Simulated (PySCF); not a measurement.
Al(H)3(HNMe2) (C2H10AlN), SMILES N(C)C.[AlH3] (of its parts, which are bonded in the computed structure), neutral, multiplicity 1.

Geometry optimised at PBE0-D3(BJ)/def2-SVP. The structure was generated by enumeration; whether it is a known compound was not checked.

These are PySCF with PBE/def2-TZVP values and carry that method's errors.

Symmetry labels are those of the subgroup Cs that the program uses (full group Cs).

Computed valence orbital energies around the gap with their symmetry:
| orbital | symmetry | energy (eV) |
|---|---|---|
| HOMO−7 | A" | -12.04 |
| HOMO−6 | A" | -10.41 |
| HOMO−5 | A' | -10.01 |
| HOMO−4 | A" | -9.82 |
| HOMO−3 | A' | -9.16 |
| HOMO−2 | A' | -7.41 |
| HOMO−1 | A' | -6.14 |
| HOMO | A" | -6.11 |
| LUMO | A' | -0.69 |
| LUMO+1 | A' | 0.45 |
| LUMO+2 | A' | 0.61 |
| LUMO+3 | A" | 0.91 |
